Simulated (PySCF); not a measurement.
**Computed structure and properties of [Hf(CN)3]+**

System: [Hf(CN)3]+ (singlet); start: displaced along the imaginary mode (C3v). Method: PySCF 2.14.0, RKS PBE0, Hf def2-SVP with ECP60, C def2-SVP, N def2-SVP; non-relativistic Hamiltonian with scalar-relativistic core potentials where named; density fitting; no spin-orbit coupling.

Input of the relaxation:

```python
mol = gto.M(atom='''
Hf     0.00000    -0.00000    -0.07194
C      2.13651    -0.00002     0.25000
N      3.30625    -0.00003     0.09390
C     -1.06824     1.85028     0.25000
N     -1.65310     2.86331     0.09390
C     -1.06827    -1.85026     0.25000
N     -1.65315    -2.86329     0.09390''',
    basis={'Hf': 'def2-SVP', 'C': 'def2-SVP', 'N': 'def2-SVP'},
    ecp={'Hf': 'def2-SVP'},
    charge=1, spin=0)
mf = dft.RKS(mol, xc='PBE0')
mf.grids.atom_grid = (50, 194)
mf = mf.density_fit()  # fitting sets: Hf def2-universal-JKFIT, C def2-universal-JKFIT, N def2-universal-JKFIT
mf.conv_tol = 1e-08; mf.max_cycle = 55
mf.kernel(dm0)  # dm0: converged density of the start geometry
# quasi-Newton relaxation in Cartesian coordinates to a largest gradient under 0.00045 Eh/bohr, steps kept in the point group
```

Run from Python with OMP_NUM_THREADS=2; the lines above give its settings. Where DIIS fails, smearing, a level shift and second-order steps follow.
It took 72 s on 2 threads of Arm Neoverse V1 (shared host), from the converged density of the start.

Course of the relaxation:

| step | energy above end (eV) | largest force component within the symmetry (eV/Å) |
| --- | --- | --- |
| 0 | 0.2919 | 1.162 |
| 1 | 0.2080 | 1.174 |
| 2 | 0.1183 | 1.063 |
| 3 | 0.0780 | 0.797 |
| 4 | 0.0449 | 0.376 |
| 5 | 0.0407 | 0.128 |
| 6 | 0.0392 | 0.105 |
| 7 | 0.0371 | 0.117 |
| 12 | 0.0120 | 0.386 |
| 13 | 0.0053 | 0.489 |
| 14 | 0.0035 | 0.482 |
| 15 | 0.0003 | 0.103 |
| 16 | 0.0001 | 0.018 |
| 17 | 0.0000 | 0.017 |
(The steps between are left out.)

Relaxed geometry (C3v):

```xyz
7

Hf    0.0000    0.0000   -0.8283
C     1.9093    0.0000    0.0805
N     2.9954    0.0000    0.5155
C    -0.9546    1.6535    0.0805
N    -1.4977    2.5941    0.5155
C    -0.9547   -1.6535    0.0805
N    -1.4977   -2.5941    0.5155
```

```tsv
contact	Å
Hf1–C2 (CN)	2.115
Hf1–C4 (CN)	2.115
Hf1–C6 (CN)	2.115
```

On the finer grid (75, 302):

The HOMO is -15.24 eV, the LUMO is -10.04 eV and the dipole about the centre of mass is 6.26 D. The set of Mulliken populations of Hf1 outside the core potential is s 2.45, p 6.12, d 1.70, f 0.07 and the D3(BJ) dispersion energy (not in the energies) is -0.173 eV.

```json
{"atom": "Hf1", "Mulliken (e)": "1.66", "Löwdin (e)": "0.99", "spin (e)": "0.00"}
{"atom": "C2", "Mulliken (e)": "-0.30", "Löwdin (e)": "-0.16", "spin (e)": "0.00"}
{"atom": "N3", "Mulliken (e)": "0.08", "Löwdin (e)": "0.17", "spin (e)": "0.00"}
{"atom": "C4", "Mulliken (e)": "-0.30", "Löwdin (e)": "-0.16", "spin (e)": "0.00"}
{"atom": "N5", "Mulliken (e)": "0.08", "Löwdin (e)": "0.17", "spin (e)": "0.00"}
{"atom": "C6", "Mulliken (e)": "-0.30", "Löwdin (e)": "-0.16", "spin (e)": "0.00"}
{"atom": "N7", "Mulliken (e)": "0.08", "Löwdin (e)": "0.17", "spin (e)": "0.00"}
```

On the grid (50, 194), as all that follows. Harmonic modes: a minimum within the noise of the softest modes; lowest 55 cm⁻¹ (negative: unstable), highest 2276 cm⁻¹, zero-point energy 0.594 eV.

Taking off one CN (charge -1, singlet; the rest: singlet) in vacuum, both parts rigid, costs 15.48 eV; the small basis without counterpoise inflates it. Most of it is the attraction of opposite charges; other ways to part are cheaper, and one spin state was tried for the rest.

Rigid scan of CN along the line from its metal:

distance to C2 (Å), energy (eV) and a bar:
```
     1.81      1.266 ########
     1.91      0.487 ###
     2.01      0.106 #
     2.11      0.000 
     2.21      0.083 #
     2.31      0.291 ##
     2.51      0.919 ######
     2.81      2.028 #############
     3.21      3.368 ######################
     3.71      4.574 ##############################
```

One start shape was tried, so this needn't be the lowest isomer.
